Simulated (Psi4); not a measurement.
I4Si, charge +1, doublet, at a GFN2-xTB geometry (a state made from the parent by changing its charge; the spin is typed, not shown lowest) (core potentials on I), with bond 1-2 at 1.5 times its length.

The Psi4 input:
```
memory 2 GB

molecule mol {
1 2
I     3.347326   -1.536616    0.668349
Si   -0.000000    0.000000    0.000000
I    -1.461591   -1.660099   -1.155676
I    -1.052513    0.673284    2.160248
I     0.282553    2.011226   -1.450138
}

set {
  basis def2-sv(p)
  reference uhf
  stability_analysis check
  scf_type pk
}

energy('scf')
print_variables()
```

### Question
What is the computed <S^2> (HF/def2-SV(P) (Psi4 1.11))?

### Answer
0.761

### Question
What total energy does HF/def2-SV(P) give?

### Answer
-1475.2359 Eh

### Question
Estimate the number of basis functions that HF/def2-SV(P) returns for this input.

### Answer
122

### Question
Predict the nuclear repulsion energy from HF/def2-SV(P).

### Answer
708.4623 Eh

These values belong to the state on which the SCF converged, which isn't shown to be the lowest.
